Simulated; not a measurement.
Reactions of `CC(C)[O][Mg][F]`.

Program: an electronic-structure code. Geometries: PBE0-D4/def2-TZVP. ΔE: electronic, gas phase. CCSD(T)/CBS adds triple-zeta CCSD(T) − MP2 to the extrapolated MP2 energy (def2 sets, frozen cores). This one scheme is used for every species, atoms too. For atomizations the MP2-based limit and the directly extrapolated one differ by several kJ/mol either way, and by 10 to 25 for some Ge, Se and Sn compounds, so smaller differences from it don't rank the levels. No spin–orbit coupling; open shells (•) take unrestricted orbitals. Spin–orbit coupling would lower the free atoms: a little for C, F, O. def2 core potentials past Kr. For Mg, Zr outer-core shells are correlated without core-valence functions, so the limit isn't a true one: a few kJ/mol of doubt a bond, and 10 to 20 or more in all where bonds break to atoms. One conformer a species, not always the lowest.

Question: Order these by ΔE at CCSD(T)/CBS, lowest first. (Estimate.)
A. `CC(C)[O][Mg][F]` + H₂O → `CC(C)[O][Mg][OH]` + H–F
B. `CC(C)[O][Mg][F]` + `[OH][Zr]([OH])([OH])[Cl]` → `CC(C)[O][Zr]([OH])([OH])[Cl]` + `[OH][Mg][F]`
C. `CC(C)[O][Mg][F]` + H₂ → `CC(C)[O][MgH]` + H–F
D. `CC(C)[O][Mg][F]` + `C=CCN[SiH3]` → `C=CCN([SiH3])C(C)C` + `[OH][Mg][F]`
E. `CC(C)[O][Mg][F]` → `[OH][Mg][F]` + propene
F. `CC(C)[O][Mg][F]` → 3 C• + F• + 7 H• + Mg (atom) + O•
G. `CC(C)[O][Mg][F]` + HCl → `CC(C)[O][Mg][Cl]` + H–F
H. `CC(C)[O][Mg][F]` → `[F][MgH]` + acetone

Answer: G (-6.0 kcal/mol), B (-3.7 kcal/mol), D (-1.4 kcal/mol), A (+14.2 kcal/mol), E (+16.3 kcal/mol), C (+37.2 kcal/mol), H (+45.4 kcal/mol), F (+1203.2 kcal/mol).

Largest T1 diagnostic: 0.016, for `[OH][Zr]([OH])([OH])[Cl]`.

Wall times of runs on species here (2 to 23 atoms): PBE0-D4/def2-TZVP relaxation (16 runs), 0.15 s to 3 min each on 2 to 4 threads, plus one NVIDIA H100 GPU for 2 of the runs; PBE0-D4/def2-TZVP vibrational analysis (14 runs), 0.15 s to 4.6 min each on 2 to 4 threads. They ran on various AMD EPYC and Arm Neoverse processors (where recorded). Some hosts and some GPUs were shared, so the times are rough. The program was a development build.
